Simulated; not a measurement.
Input file:

```yaml
crystal:
  periodic: [false, false, false]
  atoms:
    - { symbol: Al, position_ang: [-0.1396, -0.72, -0.1625] }
    - { symbol: H, position_ang: [1.6131, 0.0576, 0.4172] }
    - { symbol: C, position_ang: [-1.1752, -0.966, 1.51] }
    - { symbol: "N", position_ang: [0.135, -1.7438, -1.5908] }
    - { symbol: H, position_ang: [0.3213, 1.9209, -0.4283] }
    - { symbol: O, position_ang: [-0.6598, 1.261, -0.9083] }
    - { symbol: H, position_ang: [1.6347, 1.0397, 0.3576] }
    - { symbol: O, position_ang: [1.3918, 2.2821, 0.1629] }
    - { symbol: H, position_ang: [-1.1366, -0.057, 2.1162] }
    - { symbol: H, position_ang: [-2.232, -1.1895, 1.3464] }
    - { symbol: H, position_ang: [-0.7757, -1.7746, 2.1267] }
    - { symbol: H, position_ang: [0.2659, -2.7454, -1.5816] }
    - { symbol: H, position_ang: [0.3357, -1.4182, -2.5271] }
    - { symbol: H, position_ang: [-0.6859, 1.4198, -1.8484] }
    - { symbol: H, position_ang: [1.1071, 2.6332, 1.0099] }
magnetization:
  spin_polarized: true
basis:
  gaussian: { orbitals: STO-3G }
hamiltonian:
  xc: pbe
  dispersion: d4
md:
  timestep: 0.5
  n_steps: 150
  ensemble: nve
  temperature: 1000.0
  initial_velocities: maxwell_boltzmann
  seed: 71947
```

Launched with:

```bash
$ dft run input.yaml --threads 1 --pin off --max-ram 2048MiB --backend cpu --events-out ev --progress --plain --runs-dir out
```

Hardware: 1 thread of Arm Neoverse V2, with other jobs on the host.

Question: Roughly how long does this run take, and how much memory?

Answer: 8.5 min, with a peak of 0.12 GiB, for 151 ionic steps.
